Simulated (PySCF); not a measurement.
**Predicted spectroscopic data**

Equivalent nuclei averaged, no solvent model, a single conformation, no relativistic terms. σ from GIAO-PBE0/pcSseg-1; geometry from GFN2-xTB; PySCF 2.14.

Scale: TMS for ¹H (31.72 ppm) and ¹³C (186.93 ppm) (reference shieldings calculated alike). Where no couplings were computed, multiplicities follow the n + 1 count of equivalent neighbours, and m marks all less simple cases (inequivalent or close neighbours, rings, F or P nearby). Acid and N–H amide carbonyl carbons lie up to 10 ppm further downfield in solution (hydrogen bonding). Shifts are as computed. Against solution values, carbons near 30 ppm lie about +3 ppm off and those near 130 ppm about +5 ppm. Of 1211 compounds with measured shifts, 218 miss one by over three times the rms of a fit or turn the order of signals round; such compounds aren't used in these exercises. OH and NH positions are gas-phase values without hydrogen bonding to other molecules.

**1.** 2-furoic acid, C5H4O3. ¹H NMR (400 MHz, computed): δ 7.79 (m, 1H), 7.63 (m, 1H), 6.84 (m, 1H), 6.17 (br s, 1H). ¹³C{¹H} NMR (computed): δ 162.8, 151.3, 150.0, 129.6, 119.1.

**2.** SMILES C=C(C=O)[Si@@H]([SiH3])[SiH2][SiH3], C3H12OSi4. ¹H NMR (400 MHz, computed): δ 9.72 (s, 1H), 7.41 (br s, 1H), 6.97 (br s, 1H), 4.17 (m, 1H), 3.76 (m, 3H), 3.54 (m, 1H), 3.51 (m, 1H), 3.50 (d, 3H). ¹³C{¹H} NMR (computed): δ 205.0 (CH), 159.8 (C), 155.5 (CH2).

**3.** SMILES C=CC(=O)OC=C=O, C5H4O3. ¹H NMR (400 MHz, computed): δ 8.89 (s, 1H), 7.01 (m, 1H), 6.37 (m, 1H), 6.35 (m, 1H). ¹³C{¹H} NMR (computed): δ 233.4 (C), 168.0 (C), 142.8 (CH2), 134.1 (CH), 72.6 (CH).

Timing: 3 timed runs behind this (PBE0/pcSseg-1 NMR shielding; inputs of 12 to 20 atoms) took 17 s to 3.6 min of wall time each, on one thread of Arm Neoverse N1 or Intel Xeon at 2.5 GHz (where recorded). Some hosts were shared with other jobs.
